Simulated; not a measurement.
Pu34+, 60 electrons, occupied as [Kr] 4d10 4f14. All-electron calculation, scalar-relativistic Kohn-Sham, r2SCAN, spin-polarised, spherical densities, finite nucleus; meta-GGA in the generalised Kohn-Sham scheme; Fermi nuclear charge, rms radius 5.8948 fm. Program: a radial shooting solver on a logarithmic mesh with Libxc functionals.

Normalised radial functions P(r) = r R(r), r in bohr:

```
   r/bohr * 4s, o 4d (the largest magnitude, 2, reaches the edge; | marks zero, & curves that meet)
0.0007654                             o   *
 0.001106                             o    *
 0.001585                             o     *
  0.00229                             o      *
 0.003283                             o       *
 0.004705                             o       *
 0.006798                             o       *
 0.009744                             o    *
  0.01397                             |&
  0.02018                        *    | o
  0.02892                  *          |   o
  0.04179                  *          |       o
   0.0599                            *|            o
  0.08585                             |            *  o
    0.124                             |         o     *
   0.1778                       o*    |
   0.2548  *   o                      |
   0.3682    o*                       |
   0.5278                 o  *        |
   0.7625                          o *|
    1.093                             &
```

4s: eigenvalue -2525.3 eV, 3 radial nodes at r = 0.0149, 0.0622, 0.167 bohr, <r> = 0.306 bohr, 90 % of the charge inside 0.437 bohr. 4d: eigenvalue -1788.4 eV, 1 radial node at r = 0.159 bohr, <r> = 0.337 bohr, 90 % of the charge inside 0.495 bohr.

Time and hardware: the run behind this took 0.22 s on one thread (processor not recorded).
